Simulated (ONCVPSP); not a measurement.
**Plane-wave convergence, ONCV potential for Am**

ONCVPSP 4.0.1 input, shortened (lines: element, Z, core and valence counts, functional; n l f; lmax; l rc ep ncon nbas qcut; lloc lpopt rc5 dvloc0; l nproj debl; icmod fcfact rcfact), LDA (Perdew-Zunger), scalar-relativistic:

```
  Am 95.00   14    3        3      upf
    1    0    2.00
    2    0    2.00
    2    1    6.00
    3    0    2.00
    3    1    6.00
    3    2   10.00
    4    0    2.00
    4    1    6.00
    4    2   10.00
    4    3   14.00
    5    0    2.00
    5    1    6.00
    5    2   10.00
    5    3    7.00
    6    0    2.00
    6    1    6.00
    7    0    2.00
    2
    0    2.55    0.00    3    6    5.00
    1    2.95    0.00    4    7    4.30
    2    2.95    0.16    4    9    3.50
    4    4    1.70    0.00
    0    2    2.90
    1    2    2.70
    2    2    3.20
    0    0.00    0.00
```

In the d channel the program set the typed energies aside and used 0.050, 3.250 Ha.

Task: For each optimised wave give the share of its norm inside rc, the residual kinetic energy above qcut (Ha) and the cutoffs (Ha) for errors of 10, 1, 0.1 and 0.01 mHa per electron.

Result:

| wave | norm inside rc | residual KE | 10 mHa | 1 mHa | 0.1 mHa | 0.01 mHa |
| --- | --- | --- | --- | --- | --- | --- |
| 6s | 0.985 | 1.3e-06 | 2.8 | 7.2 | 9.3 | 11.0 |
| 7s | 0.120 | 1.1e-06 | 2.4 | 7.0 | 9.4 | 11.1 |
| 6p | 0.960 | 2.1e-07 | 4.3 | 5.7 | 6.8 | 7.9 |
| p projector 2 | 0.184 | 5.8e-05 | 4.4 | 5.4 | 7.2 | 21.5 |
| d projector 1 | 0.070 | 1.6e-05 | 2.3 | 3.9 | 5.2 | 7.2 |
| d projector 2 | 0.214 | 9.8e-03 | 6.1 | 7.5 | 15.8 | 36.7 |

The occupied waves need 7.2 Ha and 9.4 Ha for 1 and 0.1 mHa. Note: no bound ghost flagged; GHOST(+) flagged for s at 88.7 eV.

Time and hardware: the ONCVPSP run behind this needed 4.3 s of wall time on one thread (processor not recorded).
